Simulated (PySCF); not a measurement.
Molecule: `BC#CC#CC`, C5H5B.

Atom-mapped SMILES (the numbers label the heavy atoms): `[BH2:1][C:2]#[C:3][C:4]#[C:5][CH3:6]`. Each H is labelled by its parent atom.

Geometry PBE0-D3(BJ)/def2-SVP throughout; GIAO in PySCF 2.14.0 with density-fitted response routines, gas phase, one conformer, non-relativistic; equivalent atoms averaged; functional PBE0.

Problem. How do the shifts δ (against BF3·OEt2, TMS at the same level) depend on the basis set? (ppm; last column core-seconds on 1 thread of an Arm Neoverse V2, shared host)

Solution. 
```
    basis set  functions    B1     C3     C5    C2    C4   C6  H(B1)  H(C6)  core-s
     pcSseg-0         64  71.8  154.6  121.8  97.2  75.2  8.9   7.83   2.43     4.4
       6-31G*         94  61.9  132.6  103.5  80.1  62.5  7.1   6.81   2.07       7
      cc-pVDZ        109  65.0  138.8  110.2  84.2  64.6  7.0   6.80   2.20     8.5
     def2-SVP        109  65.1  139.1  110.1  84.2  65.0  6.0   6.79   2.12     7.3
     pcSseg-1        127  66.5  147.4  115.8  91.2  70.2  7.1   6.64   2.33      14
  aug-cc-pVDZ        183  60.6  134.3  106.1  83.1  62.4  7.3   6.87   2.34      18
6-311+G(2d,p)        192  64.0  145.5  114.2  88.7  69.2  5.9   6.72   2.23      18
    def2-TZVP        216  65.1  145.4  114.5  89.2  68.8  6.7   6.73   2.25      22
      cc-pVTZ        250  63.8  144.5  113.3  88.8  67.9  6.3   6.59   2.28      27
     IGLO-III        260  68.4  148.8  117.1  90.8  70.0  6.4   6.67   2.28      28
```

Problem. Which nucleus moves most, in ppm?

Solution. C3 (alkyne carbon): from 132.6 ppm with 6-31G* to 154.6 ppm with pcSseg-0. The smallest spread is 0.36 ppm, at H(C6). Proton shifts span only some 12 ppm, so a few tenths of a ppm matter as much there as several ppm in carbon.

Problem. Taking the largest basis, IGLO-III (260 functions), as the yardstick, rank the others by their worst heavy-atom deviation.

Solution. pcSseg-1 1.9 ppm (127 functions), def2-TZVP 3.4 ppm (216 functions), 6-311+G(2d,p) 4.5 ppm (192 functions), cc-pVTZ 4.6 ppm (250 functions), pcSseg-0 6.4 ppm (64 functions), def2-SVP 9.7 ppm (109 functions), cc-pVDZ 10.0 ppm (109 functions), aug-cc-pVDZ 14.5 ppm (183 functions), 6-31G* 16.2 ppm (94 functions).

A small basis that lands close on one nucleus may do so by chance; judge by the trend and by all nuclei.
